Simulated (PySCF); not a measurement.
Identify the unknown among the candidates.

All candidates are C6H10N2.

| technique | computed result |
| --- | --- |
| Dipole | 2.48 D [PBE0/def2-SVPD] |
| NMR, other nuclei | isotropic shieldings of nuclei other than C and H, by class: -63 (1 N), 51 (1 N) ppm [GIAO PBE0/pcSseg-1] |
| 13C NMR | chemical shifts (computed TMS as zero) by class: 152.0 (1 C), 137.8 (1 C), 115.5 (1 C), 14.8 (1 C), 12.2 (1 C), 9.8 (1 C) ppm [GIAO PBE0/pcSseg-1] |
| Triplet | lowest triplet excitation (Tamm–Dancoff): 4.60 eV [TDA PBE0/def2-SVPD] |
| Polarisability | 83.6 au [PBE0/def2-SVPD] |
| UV, first state | lowest singlet excitation: 5.94 eV (209 nm, f = 0.001) [TDDFT PBE0/def2-SVPD] |
| UV, strongest line | among the 8 lowest singlet transitions: S3/S4 at 6.48 eV (191 nm, f = 0.087 summed over these states) [TDDFT PBE0/def2-SVPD] |
| Rotational structure | rotational constants A, B, C: 3.282, 1.959, 1.255 GHz [GFN2-xTB] |
| 1H NMR | chemical shifts (computed TMS as zero) by class: 8.72 (1 H), 2.32 (3 H), 2.30 (3 H), 2.09 (3 H) ppm [GIAO PBE0/pcSseg-1] |

The electronic properties come from PySCF, for the isolated species, density fitting. Levels stand in brackets. Geometry: GFN2-xTB; no solvent, vibrations or thermal averaging. GFN2-xTB frequencies show an imaginary mode (21i cm⁻¹), so this geometry is no minimum at that level. Each NMR value is the plain mean over a class of atoms that symmetry, rotation or inversion makes alike.

Problem. Which candidate is it?
A. `Cc1n[nH]c(C)c1C`
B. `CC/N=C\C#CCN`
C. `[H]/N=C(\C)CCCC#N`
D. `C=C/C(C)=N/N=C\C`
E. `CCCn1ccnc1`

Solution. A. It is `Cc1n[nH]c(C)c1C`. Numbering: `[CH3:1][c:2]1[n:3][nH:4][c:5]([CH3:6])[c:7]1[CH3:8]`. Its formula, C6H10N2, gives 3 degrees of unsaturation: 1 ring and 2 π bonds in the structure found (Kekulé form). 6 carbons fall into 6 classes; from least to most shielded: substituted aromatic carbon [C2] (152.0 ppm), substituted aromatic carbon [C5] (137.8 ppm), substituted aromatic carbon [C7] (115.5 ppm), benzylic-type carbon [C1] (14.8 ppm), benzylic-type carbon [C6] (12.2 ppm), benzylic-type carbon [C8] (9.8 ppm). Hydrogen classes from least to most shielded: 1 H on a pyrrole-type nitrogen, N4 (8.72 ppm), 3 H on a benzylic-type carbon, C6 (2.32 ppm), 3 H on a benzylic-type carbon, C1 (2.30 ppm), 3 H on a benzylic-type carbon, C8 (2.09 ppm). The other shieldings belong to: -63 ppm, pyridine-type nitrogen [N3]; 51 ppm, pyrrole-type nitrogen [N4]. By its constants the optimised geometry is an asymmetric top.

The others, at the same levels:
- `CCCn1ccnc1` fails: its computed 13C shifts are 140.6 (1 C), 137.2 (1 C), 121.2 (1 C), 50.8 (1 C), 30.0 (1 C), 13.5 (1 C) ppm, 1H shifts are 7.33 (1 H), 7.24 (1 H), 6.79 (1 H), 3.92 (2 H), 1.61 (2 H), 0.91 (3 H) ppm and lowest singlet excitation is 6.12 eV (203 nm, f = 0.033) (against 5.94 eV).
- `[H]/N=C(\C)CCCC#N` fails: its computed 13C shifts are 181.5 (1 C), 125.3 (1 C), 37.3 (1 C), 32.0 (1 C), 24.4 (1 C), 15.3 (1 C) ppm, 1H shifts are 10.13 (1 H), 2.83 (2 H), 2.48 (2 H), 2.03 (3 H), 1.92 (2 H) ppm and smallest rotational constant is 1.109 GHz (against 1.255 GHz).
- `C=C/C(C)=N/N=C\C` fails: its computed 13C shifts are 147.7 (1 C), 135.5 (1 C), 125.9 (1 C), 119.9 (1 C), 16.5 (1 C), 11.8 (1 C) ppm, 1H shifts are 6.77 (1 H), 6.38 (1 H), 5.55 (1 H), 5.50 (1 H), 1.77 (3 H), 1.69 (3 H) ppm and rotational constant A is 4.832 GHz (against 3.282 GHz).
- `CC/N=C\C#CCN` fails: its computed 13C shifts are 144.6 (1 C), 108.0 (1 C), 81.4 (1 C), 54.9 (1 C), 36.2 (1 C), 18.8 (1 C) ppm, 1H shifts are 7.66 (1 H), 3.93 (2 H), 3.76 (2 H), 1.32 (3 H), 0.94 (2 H) ppm and rotational constant A is 5.591 GHz (against 3.282 GHz).

Each candidate is one conformer, not necessarily the lowest. Dipoles, sizes and rotational constants follow the conformer. The torsions of the flexible species, by atom-mapped SMILES:
- `[CH3:1][CH2:2][CH2:3][n:4]1[cH:5][cH:6][n:7][cH:8]1`: C1–C2–C3–N4 -66°, C2–C3–N4–C5 -79°
- `[H]/[N:3]=[C:2](\[CH3:1])[CH2:4][CH2:5][CH2:6][C:7]#[N:8]`: C1–C2–C4–C5 -177°, C2–C4–C5–C6 67°, C4–C5–C6–C7 58°
- `[CH2:1]=[CH:2]/[C:3]([CH3:4])=[N:5]/[N:6]=[CH:7]\[CH3:8]`: C1–C2–C3–C4 1°, C3–N5–N6–C7 -103°
- `[CH3:1][CH2:2]/[N:3]=[CH:4]\[C:5]#[C:6][CH2:7][NH2:8]`: C1–C2–N3–C4 -125°, H–N8–C7–C6 60°, H–N8–C7–C6 -59°

Timing: 9 timed runs behind this (inputs of 18 atoms) took 26 s to 2.1 min of wall time each (median 70 s), on one thread of various AMD EPYC, Arm Neoverse and Intel Xeon processors (where recorded). For example: PBE0/pcSseg-1 NMR shielding (5 runs), 26 to 72 s each; TDDFT PBE0/def2-SVPD (2 runs), 1.7 to 2.1 min each. Each time covers all that its run computed. Some hosts were shared, so the times are rough.
